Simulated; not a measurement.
Consider the formal exchange of groups at a B–N bond: `CNB(C)C` + `BC` → `BCB(C)C` + CH₃NH₂.

Gas-phase electronic energies from the program, PBE0-D4/def2-TZVP geometries. CCSD(T)/CBS adds triple-zeta CCSD(T) − MP2 to the extrapolated MP2 energy (def2 sets, frozen cores). This one scheme is used for every species. DFT in def2-TZVPP. B3LYP here is the variant with VWN-RPA as its local correlation; programs differ in this. Each species was taken in one conformer, which may not be the lowest.

`CNB(C)C`:

Cartesian coordinates in Å:
```
C 1.342 -1.534 -0.604
N 0.417 -0.460 -0.870
B -0.302 0.343 0.023
C -0.201 0.180 1.590
C -1.246 1.459 -0.578
H 1.012 -2.472 -1.061
H 2.343 -1.309 -0.985
H 1.424 -1.698 0.469
H 0.291 -0.279 -1.854
H 0.431 -0.635 1.949
H -1.199 0.036 2.017
H 0.177 1.107 2.034
H -1.248 1.503 -1.671
H -0.961 2.450 -0.208
H -2.281 1.308 -0.252
```

`BC`:

Cartesian coordinates in Å:
```
B -0.004 0.796 0.373
C -0.009 -0.571 -0.354
H 1.019 1.395 0.552
H -1.013 1.254 0.830
H 0.814 -0.728 -1.054
H 0.153 -1.295 0.465
H -0.959 -0.851 -0.812
```

`BCB(C)C`:

```xyz
15

B    -0.207    1.555    1.374
C     0.082    1.329   -0.124
B     0.053   -0.242   -0.337
C     1.397   -1.003   -0.590
C    -1.302   -1.025   -0.287
H    -1.326    1.475    1.796
H     0.681    1.755    2.154
H     1.036    1.748   -0.450
H    -0.759    1.715   -0.714
H     1.639   -0.873   -1.655
H     1.349   -2.080   -0.410
H     2.244   -0.578   -0.043
H    -2.201   -0.409   -0.342
H    -1.353   -1.810   -1.048
H    -1.333   -1.557    0.676
```

CH₃NH₂:

Cartesian coordinates in Å:
```
C 0.181 0.002 -0.539
N -0.021 -0.192 0.887
H -0.570 0.630 -1.039
H 0.189 -0.970 -1.038
H 1.161 0.455 -0.708
H -0.919 -0.621 1.065
H -0.021 0.697 1.371
```

```csv
level,ΔE (kJ/mol),difference from CCSD(T)/CBS
PBE-D4,116.6,-1.4
r2SCAN-D4,117.1,-0.9
B3LYP-D4,122.1,4.1
PBE,117.4,-0.6
PBE0,117.7,-0.3
HF/def2-TZVPP,121.7,3.7
MP2/def2-TZVPP,119.9,1.9
SCS-MP2/def2-TZVPP,120.8,2.8
CCSD/def2-TZVPP,119.9,1.9
CCSD(T)/def2-TZVPP,119.9,1.9
HF/def2-QZVPP,121.1,3.1
MP2/def2-QZVPP,118.6,0.6
SCS-MP2/def2-QZVPP,119.5,1.5
HF/CBS(def2),121.0,3.0
MP2/CBS(def2),118.0,0.0
CCSD/CBS(def2),118.0,0.0
CCSD(T)/CBS,118.0,0
```

Largest T1 diagnostic among the species: 0.011.

CCSD(T)/CBS has its own doubt, a few kJ/mol and more with outer-core shells, so smaller differences from it don't rank the levels.

Wall-clock times of runs on species here (7 to 15 atoms): PBE-D4/def2-TZVPP single point (4 runs), 1.1 to 3.2 s each; r2SCAN-D4/def2-TZVPP single point (4 runs), 1.9 to 6 s each; B3LYP-D4/def2-TZVPP single point (4 runs), 1.5 to 6 s each; PBE0-D4/def2-TZVP relaxation (4 runs), 4.4 s to 1.7 min each; MP2/def2-QZVPP single point (3 runs), 4.9 to 35 s each; CCSD(T)/def2-TZVPP single point (4 runs), 7 s to 15 min each. They ran on 2 to 4 threads of Arm Neoverse V1 or Arm Neoverse V2 (where recorded). Some hosts were shared, and the program was a development build.
